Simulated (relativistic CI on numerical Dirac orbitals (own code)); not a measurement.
# No I: computed level list

Computed by Dirac-Coulomb-Breit CI, KLI orbitals optimised for each configuration, QED by a radiative potential, valence Slater integrals scaled by 0.85, P86 correlation energy added to each configuration (own radial code, finite nucleus).

Configuration list (outside the closed core [Rn] 5f14): 7s2, 7s 7p, 7p2, 7s 7d, 6d2, 7s 6d, 7s 8s, 7s 8p, 7s 9s, 7s 6f, 6d 7p, 7s 9p, 7s 8d, 7s 7f, 7s 5g, 7s 9d. Levels of other configurations are missing.

| No. | Configuration | Term | J | E (cm⁻¹) | % | Landé g | Lifetime (s) | jj configuration (%) |
| --- | --- | --- | --- | --- | --- | --- | --- | --- |
| 1 | 7s2 | 1S | 0 | 0.0 | 96 |  |  | closed (96) |
| 2 | 7s 7p | 3P° | 0 | 16419.3 | 99 |  |  | 7s 7p1/2 (99) |
| 3 | 7s 7p | 3P° | 1 | 18020.5 | 95 | 1.477 | 3.10e-07 | 7s 7p1/2 (81) |
| 4 | 7s 7p | 3P° | 2 | 21793.3 | 98 | 1.501 | 1.35e+00 | 7s 7p3/2 (98) |
| 5 | 7s 7p | 1P° | 1 | 27287.4 | 85 | 1.019 | 2.87e-09 | 7s 7p3/2 (75) |
| 6 | 7s 6d | 3D | 1 | 27692.9 | 99 | 0.499 | 5.49e-08 | 7s 6d3/2 (99) |
| 7 | 7s 6d | 3D | 2 | 27739.1 | 99 | 1.168 |  | 7s 6d3/2 (63) |
| 8 | 7s 6d | 3D | 3 | 27843.7 | 99 | 1.334 |  | 7s 6d5/2 (99) |
| 9 | 7s 6d | 1D | 2 | 30535.9 | 86 | 1.002 |  | 7s 6d5/2 (56) |
| 10 | 7s 8s | 3S | 1 | 32981.5 | 100 | 2.001 | 1.15e-08 | 7s 8s (100) |
| 11 | 7s 8s | 1S | 0 | 34496.4 | 98 |  |  | 7s 8s (98) |
| 12 | 7s 8p | 3P° | 0 | 38578.7 | 99 |  | 3.10e-08 | 7s 8p1/2 (99) |
| 13 | 7s 8p | 3P° | 1 | 38769.5 | 91 | 1.460 |  | 7s 8p1/2 (88) |
| 14 | 7s 8p | 3P° | 2 | 39476.2 | 99 | 1.501 |  | 7s 8p3/2 (99) |
| 15 | 7s 8p | 1P° | 1 | 40481.0 | 85 | 1.040 | 6.83e-09 | 7s 8p3/2 (84) |
| 16 | 7s 7d | 3D | 1 | 41040.7 | 99 | 0.499 | 5.99e-08 | 7s 7d3/2 (99) |
| 17 | 7s 7d | 3D | 2 | 41065.2 | 96 | 1.162 | 5.11e-08 | 7s 7d3/2 (75) |
| 18 | 7s 7d | 3D | 3 | 41190.1 | 99 | 1.334 | 5.90e-08 | 7s 7d5/2 (99) |
| 19 | 7s 7d | 1D | 2 | 41882.9 | 91 | 1.007 | 2.78e-08 | 7s 7d5/2 (72) |
| 20 | 7s 9s | 3S | 1 | 42432.7 | 99 | 2.000 | 1.89e-08 | 7s 9s (99) |
| 21 | 7s 9s | 1S | 0 | 42889.3 | 95 |  |  | 7s 9s (95) |
| 22 | 7s 6f | 1F° | 3 | 43787.7 | 80 | 1.016 | 2.85e-08 | 7s 6f7/2 (93) |
| 23 | 7s 6f | 3F° | 2 | 43817.4 | 99 | 0.666 | 2.39e-08 | 7s 6f5/2 (99) |
| 24 | 7s 6f | 3F° | 3 | 43842.4 | 80 | 1.067 | 2.27e-08 | 7s 6f5/2 (93) |
| 25 | 7s 6f | 3F° | 4 | 43845.6 | 100 | 1.251 | 4.12e-08 | 7s 6f7/2 (100) |
| 26 | 7s 9p | 3P° | 0 | 44576.8 | 100 |  |  | 7s 9p1/2 (100) |
| 27 | 7s 9p | 3P° | 1 | 44650.0 | 88 | 1.442 |  | 7s 9p1/2 (92) |
| 28 | 7p2 | 3P | 0 | 44701.6 | 72 |  | 3.22e-09 | 7p1/2^2 (77) |
| 29 | 7s 9p | 3P° | 2 | 45014.7 | 99 | 1.501 | 7.42e-08 | 7s 9p3/2 (99) |
| 30 | 7s 9p | 1P° | 1 | 45324.1 | 84 | 1.061 | 2.29e-08 | 7s 9p3/2 (90) |

Energies count from the lowest computed level; ° marks odd parity; lifetimes are radiative, by E1, M1, E2, M2, E3 decay to levels of this space only; some are left blank where a channel outside the calculation adds to the decay or the decay crosses a small, uncertain gap. Filled j subshells are mostly left out of the jj labels.

The mean weight of the leading LS term, summed over parents, in these 30 levels is 94 %, and that of the leading jj configuration (from the same eigenvectors) 91 %.

For a near-neutral ion this model can misplace configurations by up to about 10,000 cm⁻¹ (more where the count of f electrons changes) and terms by 10 to 25 % of their spread. Rates follow the energies as ν³ (E1, M1) or ν⁵ (E2), so they and the lifetimes can be off by large factors. The fine structure of a lone outer electron comes out too small, for d and f at times inverted, and misplaced configurations move strength between like terms.

LS names give the leading component of a level, which can be under half, so a name can repeat, a term be missing and a line seem to break the LS rules.

Cost: the calculation behind this took 4.8 s (wall time) on one thread (processor not recorded).
